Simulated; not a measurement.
Results of a calculation; reference values are marked as such.
Species: Cl+. Configuration: [He] 2s2 2p5.75 3s2 3p4 3d0.25 (fractional occupations, a model configuration). Level of theory: non-relativistic Kohn-Sham, exchange-only PBE, spin-unpolarised, spherical densities, point nucleus (a radial shooting solver on a logarithmic mesh with Libxc functionals).

Local quantities along the radius. ELF = 1/(1 + alpha^2) is the electron localisation function; alpha = (tau - tau_W)/tau_unif compares the Pauli kinetic energy density with that of the uniform gas; 4 pi r^2 rho is in e/bohr; -r V(r) is the screened charge that the Kohn-Sham potential presents (atomic units); r v_xc is r times the local exchange-correlation potential (hartree bohr).

r (bohr)	ELF	alpha	4 pi r^2 rho	-r V(r)	r v_xc
0.003389	1.000	0.01036	0.4156	16.87	-0.08412
0.003852	1.000	0.01058	0.5284	16.85	-0.09038
0.004413	1.000	0.01086	0.6805	16.82	-0.09787
0.005056	1.000	0.01118	0.8739	16.79	-0.1063
0.005747	1.000	0.01154	1.103	16.75	-0.1153
0.006584	1.000	0.01200	1.407	16.71	-0.1259
0.007543	1.000	0.01254	1.787	16.66	-0.1379
0.008573	1.000	0.01315	2.229	16.61	-0.1504
0.009822	1.000	0.01393	2.804	16.55	-0.1652
0.01125	1.000	0.01488	3.506	16.48	-0.1816
0.01279	1.000	0.01597	4.298	16.40	-0.1985
0.01465	1.000	0.01742	5.296	16.30	-0.2183
0.01679	1.000	0.01923	6.466	16.20	-0.2398
0.01908	1.000	0.02140	7.728	16.09	-0.2616
0.02186	0.999	0.02437	9.233	15.95	-0.2863
0.02504	0.999	0.02828	10.88	15.79	-0.3125
0.02846	0.999	0.03320	12.53	15.63	-0.3381
0.03261	0.998	0.04033	14.30	15.44	-0.3661
0.03736	0.997	0.05040	16.01	15.22	-0.3941
0.04246	0.996	0.06399	17.44	14.99	-0.4198
0.04865	0.993	0.08538	18.65	14.72	-0.4456
0.05574	0.986	0.1184	19.40	14.43	-0.4686
0.06335	0.973	0.1673	19.59	14.12	-0.4869
0.07258	0.941	0.2512	19.20	13.77	-0.5017
0.08315	0.867	0.3908	18.23	13.39	-0.5113
0.0945	0.733	0.6034	16.94	13.00	-0.5162
0.1083	0.528	0.9460	15.40	12.56	-0.5183
0.124	0.342	1.386	14.05	12.08	-0.5179
0.141	0.248	1.741	13.26	11.60	-0.5163
0.1615	0.233	1.812	13.18	11.05	-0.5251
0.1851	0.302	1.522	13.96	10.51	-0.5667
0.2103	0.439	1.130	15.32	9.992	-0.6314
0.241	0.614	0.7922	17.04	9.420	-0.7038
0.2761	0.748	0.5798	18.44	8.824	-0.7650
0.3138	0.820	0.4684	18.95	8.251	-0.8065
0.3595	0.854	0.4137	18.26	7.643	-0.8293
0.4118	0.854	0.4128	16.23	7.046	-0.8264
0.4681	0.816	0.4753	13.42	6.499	-0.7982
0.5363	0.684	0.6801	10.07	5.938	-0.7453
0.6144	0.399	1.228	7.048	5.404	-0.6865
0.6983	0.163	2.263	5.018	4.929	-0.6432
0.8	0.094	3.108	3.923	4.410	-0.5798
0.9166	0.161	2.287	3.764	3.953	-0.5806
1.042	0.414	1.190	4.084	3.643	-0.7004
1.193	0.716	0.6301	4.436	3.295	-0.7908
1.367	0.833	0.4480	4.439	2.929	-0.8241
1.554	0.853	0.4155	4.015	2.602	-0.8160
1.78	0.828	0.4561	3.222	2.291	-0.7733
2.04	0.755	0.5697	2.302	2.026	-0.7036
2.318	0.620	0.7821	1.512	1.826	-0.6274
2.656	0.394	1.240	0.8709	1.672	-0.5559
3.043	0.162	2.277	0.4555	1.574	-0.5076
3.459	0.046	4.566	0.2315	1.515	-0.4745
3.963	0.010	9.877	0.1101	1.458	-0.4339
4.54	0.003	18.13	0.05500	1.399	-0.3851
5.16	0.002	24.78	0.03126	1.347	-0.3381
5.911	0.001	29.32	0.01820	1.301	-0.2963
6.773	0.001	35.50	0.01035	1.270	-0.2680
7.697	0.000	47.16	0.005567	1.242	-0.2415
8.819	0.000	72.36	0.002493	1.204	-0.2035
10.1	0.000	127.1	0.0009288	1.158	-0.1577
11.48	0.000	246.8	0.0003015	1.115	-0.1146

On this mesh the ELF has minima near r = 0.16, 0.80 bohr, which separate the shells, and maxima near 0.41 (0.85), 1.6 (0.85).

Self-consistent cycle (total energy in hartree, residual of the potential): 1: -456.684718, 2e+00; 2: -456.884290, 1e+00; 3: -456.973870, 2e-01; 4: -456.975118, 4e-02; 5: -456.975354, 5e-03; 6: -456.975358, 2e-04; 7: -456.975358, 1e-04; 8: -456.975358, 2e-05; 9: -456.975358, 6e-07; 10: -456.975358, 3e-07; 11: -456.975358, 2e-07; 12: -456.975358, 1e-08; 13: -456.975358, 8e-10.

Run time: the calculation behind this took 0.08 s of wall time on one thread (processor not recorded).
